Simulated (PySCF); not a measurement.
## C4H6F2Ge: core ionisation energies

Compound: Ge(vinyl)2F2, C4H6F2Ge.
Geometry (PBE0-D3(BJ)/def2-SVP, Å), atoms numbered from 1 in this order:
```
atom  x, y, z in Å
Ge1   -0.3579    0.4880   -0.4070
C2    -0.6906    0.7253    1.4664
C3    -1.5188   -0.1012    2.1114
H4    -0.1925    1.5417    2.0015
H5    -2.0278   -0.9205    1.5931
H6    -1.7246    0.0102    3.1816
C7     1.4145    0.1625   -1.0623
C8     1.6848   -0.9546   -1.7431
H9     2.2011    0.9008   -0.8702
H10    0.9098   -1.7011   -1.9449
H11    2.6879   -1.1658   -2.1285
F12   -1.0326    1.8360   -1.2731
F13   -1.3227   -0.8734   -0.9025
```

Method: delta-SCF UKS SCAN, pcX-2 on the ionised atom, pcseg-1 elsewhere, spin-free X2C (PySCF 2.14.0). These are vertical core ionisation energies against the vacuum level, from separate self-consistent calculations with and without the core hole.

**Question.** List the computed XPS lines with their assignment.

**Answer.** 
```csv
atom(s),bonded to,level,binding energy (eV),above the level's lowest (eV),count
F12/F13,Ge,F 1s,691.05,0.00,2
C3/C8,C and 2 H,C 1s,291.01,+0.23,2
C2/C7,"C, H and Ge",C 1s,290.78,0.00,2
```

The 2 C 1s values lie within 0.23 eV of each other; Gaussian lines of 0.5 eV full width would blend them into one maximum.

**Question.** Which photon energy gives electrons from C 1s of C3/C8 a kinetic energy of 150 eV, and what is their de Broglie wavelength?

**Answer.** hν = 291.01 + 150 = 441.01 eV, recoil neglected; λ = 12.264 Å/√(E/eV) = 1.00 Å.

**Question.** Express the binding energy of C 1s of C3/C8 in atomic units and per mole.

**Answer.** 291.01 eV = 10.6944 Eh = 28078 kJ/mol.

One atom of each set of topologically equivalent atoms was ionised and stands for the set; in this conformer not all members are related by symmetry, and their own values weren't computed. No level of germanium is listed. Isolated species at its PBE0-D3(BJ)/def2-SVP geometry (one conformer only).

The PySCF run behind this (13 atoms in its input) needed 30 s of wall time on one thread of Arm Neoverse V1, with a peak memory of 0.61 GiB. The host was shared, so the time is rough.
